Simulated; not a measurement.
`CN([SiH2]O)[SiH2]F` + `BC` → `BC[SiH2]F` + `CN[SiH2]O`  (formal exchange of groups at the Si–N bond)

Isolated molecules relaxed with PBE0-D4/def2-TZVP; ΔE leaves out vibrations. CCSD(T)/CBS is the MP2 limit (def2-TZVPP, def2-QZVPP) plus CCSD(T) − MP2 in def2-TZVPP, frozen cores. This one scheme is used for every species. DFT in def2-TZVPP. B3LYP here is the variant with VWN-RPA as its local correlation; programs differ in this. HSE06 is defined as in plane-wave codes. Each species was taken in one conformer, which may not be the lowest.

| level | ΔE (kJ/mol) | difference from CCSD(T)/CBS |
| --- | --- | --- |
| PBE-D4 | 53.3 | -8.3 |
| revPBE-D4 | 55.4 | -6.2 |
| BLYP-D4 | 61.3 | -0.3 |
| r2SCAN-D4 | 58.2 | -3.4 |
| B97M-V | 59.6 | -2.0 |
| PBE0-D4 | 55.6 | -6.0 |
| B3LYP-D4 | 62.2 | 0.6 |
| r2SCANh-D4 | 58.6 | -3.0 |
| r2SCAN0-D4 | 59.1 | -2.5 |
| HSE06-D4 | 55.4 | -6.2 |
| BHLYP-D4 | 65.8 | 4.2 |
| CAM-B3LYP-D4 | 62.6 | 1.0 |
| ωB97X-V | 59.8 | -1.8 |
| ωB97M-V | 60.2 | -1.4 |
| B2PLYP | 59.6 | -2.0 |
| PBE-QIDH | 58.2 | -3.4 |
| PBE | 48.8 | -12.8 |
| revPBE | 45.9 | -15.7 |
| BLYP | 52.5 | -9.1 |
| r2SCAN | 56.8 | -4.8 |
| PBE0 | 51.5 | -10.1 |
| B3LYP | 55.1 | -6.5 |
| r2SCANh | 57.1 | -4.5 |
| r2SCAN0 | 57.5 | -4.1 |
| HSE06 | 51.4 | -10.2 |
| BHLYP | 59.3 | -2.3 |
| CAM-B3LYP | 58.2 | -3.4 |
| RPA@PBE/def2-TZVPP | 61.4 | -0.2 |
| MP2/def2-SVP | 65.1 | 3.5 |
| CCSD/def2-SVP | 63.4 | 1.8 |
| CCSD(T)/def2-SVP | 63.9 | 2.3 |
| HF/def2-TZVPP | 62.4 | 0.8 |
| SCS-MP2/def2-TZVPP | 64.1 | 2.5 |
| CCSD/def2-TZVPP | 61.9 | 0.3 |
| CCSD(T)/def2-TZVPP | 62.3 | 0.7 |
| HF/def2-QZVPP | 62.9 | 1.3 |
| MP2/def2-QZVPP | 63.7 | 2.1 |
| SCS-MP2/def2-QZVPP | 63.8 | 2.2 |
| HF/CBS(def2) | 63.0 | 1.4 |
| MP2/CBS(def2) | 63.2 | 1.6 |
| CCSD(T)/CBS | 61.6 | 0 |

(1) What do rigid-rotor, harmonic-oscillator terms from PBE0-D4/def2-TZVP frequencies (298.15 K, 1 bar) make of the CCSD(T)/CBS value? (An estimate is asked.)

Largest T1 diagnostic among the species: 0.012.

Answers

(1) Computed: ΔZPE = +2.5 kJ/mol, ΔH = +63.2 kJ/mol, ΔS = 7 J/(mol·K), ΔG = +61.2 kJ/mol. Modes under 50 cm⁻¹ make the entropy rough.

The D4 term adds +7.2 kJ/mol with B3LYP and +4.1 kJ/mol with PBE0; it sums over pairs of atoms, weighted by their polarisabilities, and B3LYP, whose exchange is more repulsive, gets the larger term. From BLYP to BHLYP (50 % exact exchange), in def2-TZVPP and without D4, ΔE moves by +6.8 kJ/mol.

CCSD(T)/CBS has its own doubt, a few kJ/mol and more with outer-core shells, so smaller differences from it don't rank the levels.

Wall times of runs on species here (7 to 14 atoms): revPBE-D4/def2-TZVPP single point (4 runs), 1.2 to 5.5 s each on 2 threads, plus one NVIDIA H100 GPU for one of the runs; CCSD(T)/def2-SVP single point (4 runs), 0.81 to 4.3 s each on 2 threads, plus one NVIDIA H100 GPU for one of the runs; wB97X-V/def2-TZVPP single point (4 runs), 3.7 to 10 s each on 2 threads, plus one NVIDIA H100 GPU for one of the runs; PBE0-D4/def2-TZVP vibrational analysis (4 runs), 38 s to 2.9 min each on 2 threads, plus one NVIDIA H100 GPU for one of the runs. The processor was Arm Neoverse V2 (where recorded). Some hosts and some GPUs were shared with other jobs. The program was a development build.
